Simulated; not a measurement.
Program: an electronic-structure code. Geometries: PBE0-D4/def2-TZVP. ΔE: electronic, gas phase. CCSD(T)/CBS is the MP2 limit (def2-TZVPP, def2-QZVPP) plus CCSD(T) − MP2 in def2-TZVPP, frozen cores. This one scheme is used for every species. DFT in def2-TZVPP. B3LYP here is the variant with VWN-RPA as its local correlation; programs differ in this. Each species was taken in one conformer, which may not be the lowest.

`CS[SiH](N)F` + CH₃OH → `CO[SiH](F)SC` + NH₃  (ligand exchange at the Si–N bond)

Question: Is it downhill or uphill in electronic energy at CCSD(T)/CBS, and by how much? (An estimate is asked.)

Answer: Computed: Downhill: ΔE = -44.3 kJ/mol.

Question: What do these levels give: PBE-D4, r2SCAN-D4, PBE0-D4, ωB97X-V, ωB97M-V, B2PLYP, PBE, B3LYP, HF/def2-TZVPP, SCS-MP2/def2-TZVPP, HF/def2-QZVPP, HF/CBS(def2)? (An estimate is asked.)

Answer: Computed: PBE-D4 -39.6, r2SCAN-D4 -43.9, PBE0-D4 -39.6, ωB97X-V -42.9, ωB97M-V -42.7, B2PLYP -43.9, PBE -37.1, B3LYP -41.4, HF/def2-TZVPP -45.1, SCS-MP2/def2-TZVPP -45.9, HF/def2-QZVPP -45.7, HF/CBS(def2) -45.8 kJ/mol.

Largest T1 diagnostic among the species: 0.011.

The D4 term adds −3.8 kJ/mol with B3LYP and −2.3 kJ/mol with PBE0; it sums over pairs of atoms, weighted by their polarisabilities, and B3LYP, whose exchange is more repulsive, gets the larger term.

Wall times of runs on species here (4 to 13 atoms): PBE-D4/def2-TZVPP single point (4 runs), 1.1 to 3.8 s each on 2 to 4 threads, plus one NVIDIA H100 GPU for one of the runs; CCSD(T)/def2-QZVPP single point (2 runs), 10 to 87 s each on 2 threads. They ran on AMD EPYC 7R13 or Arm Neoverse V1 (where recorded). Some hosts and some GPUs were shared, so the times are rough. The program was a development build.
